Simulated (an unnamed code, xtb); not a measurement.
Ranking isomers of CH2F3Te+

3 gas-phase structures of CH2F3Te+, found in a search over its isomers (lower ones may exist). Each was relaxed with GFN2-xTB; where two conformers were screened, the lower at r2SCAN-D4/def2-SVP is listed:

A. `FC(F)(F)[TeH2+]`, a singlet
B. `F[TeH+]C(F)F`, a singlet
C. `FC[Te+](F)F`, a singlet

**Question.** Estimate their order in r2SCAN-D4/def2-SVP energy at these geometries, lowest first.

**Answer.** Calculated order at r2SCAN-D4/def2-SVP: A (0.0), C (15.9), B (16.3) kcal/mol. Less than 1 kcal/mol parts C and B, so the order within that pair means little.

Energies above the lowest of each column, in kcal/mol; the last columns are at PBE0-D3(BJ)/def2-SVP geometries:

```json
{"structure": "A", "GFN2-xTB": "4.8", "HF/STO-3G": "0.0", "r2SCAN-D4/def2-SVP": "0.0", "PBE0-D3(BJ)/def2-SVP": "0.0", "CCSD(T)/def2-SVP + ΔMP2/def2-TZVPP": "0.1"}
{"structure": "C", "GFN2-xTB": "0.0", "HF/STO-3G": "45.0", "r2SCAN-D4/def2-SVP": "15.9", "PBE0-D3(BJ)/def2-SVP": "17.1", "CCSD(T)/def2-SVP + ΔMP2/def2-TZVPP": "0.0"}
{"structure": "B", "GFN2-xTB": "5.2", "HF/STO-3G": "27.3", "r2SCAN-D4/def2-SVP": "16.3", "PBE0-D3(BJ)/def2-SVP": "16.7", "CCSD(T)/def2-SVP + ΔMP2/def2-TZVPP": "8.4"}
```

CCSD(T)/def2-SVP + ΔMP2/def2-TZVPP has A and C within 1 kcal/mol of each other at the bottom, and every level picks one of them. CCSD(T)/def2-SVP + ΔMP2/def2-TZVPP orders those it was run on as C (0.0), A (0.1), B (8.4) kcal/mol. Less than 1 kcal/mol parts C and A, so the order within that pair means little. Some further structures that were screened fall inside this span and aren't listed. Flexible structures stand in one conformer each, not always the lowest. The ΔMP2 step shifts differences by up to 14.6 kcal/mol, which makes them less sure. Atoms past krypton carry core potentials in the def2 sets, without spin–orbit terms. ΔMP2 is the change of the MP2 energy from the smaller to the larger basis.

Programs: unnamed code, xtb 6.7.1.

Wall time of the runs with 7 atoms in the input: unnamed code (18 runs), 0.83 s to 2.7 min each. They ran on one thread of Intel Xeon Platinum 8259CL (Skylake/Cascade Lake). The times give a sense of scale. The hosts were shared, so the times are rough. The unnamed code was a development build.
